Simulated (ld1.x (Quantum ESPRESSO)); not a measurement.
How hard is this U RRKJ potential?

| Item | Value |
| --- | --- |
| Element | U |
| Generator | ld1.x (Quantum ESPRESSO) 7.5 |
| Type | norm-conserving RRKJ (Kleinman–Bylander form) |
| Functional | PBEsol |
| Relativity | scalar-relativistic |
| Frozen core | [Xe] 4f14 5d10 |
| Valence charge | 14 |
| Reference configuration | 5f3 6s2 6p6 6d1 7s1 7p0 (charge +1) |
| Partial waves | 6p (bound): rc 3.20 bohr; 6d (bound): rc 3.20 bohr; 5f (bound): rc 1.50 bohr; 6s (bound): rc 1.50 bohr |
| Local potential | the s channel |
| Core correction | a·sin(br)/r model core inside 0.90 bohr |
| rho0 | 0.001 |

Occupied shells without a wave of their own: 7s. They enter only through the test configuration that unscreens the potential, and ld1.x also counts them in the model core charge.

The pseudo-atom Hamiltonian at the reference potential is diagonalised in spherical Bessel functions j_l(qr) that vanish at 20 bohr, with q² up to the cutoff. All-electron valence levels (Ry): 6p -2.1569, 7p -0.3897, 6d -0.5811, 5f -0.6920, 6s -3.9697, 7s -0.6853.

Problem. How do the lowest levels (Ry) of each channel move with the cutoff, and are there ghosts?

Solution.

```tsv
cutoff (Ry)	p #1	p #2	d #1	d #2	f #1	s #1	s #2	s #3	Σ f·Δε (mRy)
8	-2.1448	-0.3926	-0.5780	-0.1460	-0.0875	-3.3749	-0.5833	-0.1819	3186.9
12	-2.1568	-0.3965	-0.5810	-0.1466	-0.0900	-3.7220	-0.6388	-0.1952	2355.3
18	-2.1569	-0.3967	-0.5810	-0.1466	-0.0942	-3.9095	-0.6791	-0.2050	1926.5
25	-2.1569	-0.3973	-0.5811	-0.1466	-0.1038	-3.9238	-0.6849	-0.2065	1863.2
35	-2.1569	-0.3977	-0.5811	-0.1466	-0.1796	-3.9384	-0.6862	-0.2068	1605.3
40	-2.1569	-0.3977	-0.5811	-0.1466	-0.2531	-3.9527	-0.6882	-0.2072	1354.4
50	-2.1569	-0.3977	-0.5811	-0.1466	-0.4874	-3.9662	-0.6907	-0.2078	621.9
60	-2.1569	-0.3977	-0.5811	-0.1466	-0.6190	-3.9680	-0.6913	-0.2079	223.1
80	-2.1569	-0.3977	-0.5811	-0.1466	-0.6898	-3.9685	-0.6913	-0.2080	9.3
100	-2.1569	-0.3978	-0.5811	-0.1466	-0.6920	-3.9695	-0.6915	-0.2080	0.6
120	-2.1569	-0.3978	-0.5811	-0.1466	-0.6921	-3.9696	-0.6915	-0.2080	0.2
400	-2.1569	-0.3978	-0.5811	-0.1466	-0.6921	-3.9697	-0.6915	-0.2080	0.0
```

Result: no extra level below or beside the all-electron valence levels (p, d, f, s tested); 10 mRy is reached at 80 Ry and 1 mRy at 100 Ry.

ld1.x takes every shell without a wave as core, so the model core holds the 7s electrons as well and exchange and correlation see them twice. This cancels in the reference configuration, but the file is broken for other ones, and its errors say nothing about a proper core correction. 1 of 7 tests not solved or not reliable.

Cost: the calculation behind this took 4.6 s of wall time on one thread (processor not recorded).
